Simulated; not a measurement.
The gradient vanishes at this geometry of [BH4]−.

```xyz
5

B      0.0000     0.0000     0.6551
H      0.9603     0.0000    -0.1638
H      0.0000     0.9603    -0.1638
H     -0.9603     0.0000    -0.1638
H      0.0000    -0.9603    -0.1638
```
Charge -1, spin multiplicity 1.

Q: Minimum or saddle, according to frozen-core MP2/def2-TZVPD, restricted?

A: Saddle of order 2, 887i, 887i cm⁻¹. Harmonic wavenumbers (cm⁻¹): 887i, 887i, 286, 891, 1098, 2186, 2291, 2291, 2418. The lowest imaginary mode moves mainly H3, H5, H4, H2. Stepping along it and relaxing lowers the energy by 4.48 eV: the bonds are kept, in a shape that is tetrahedral (that point against this one: sorted bond angles differing by up to 44°), and the point group is then Td (minimum).
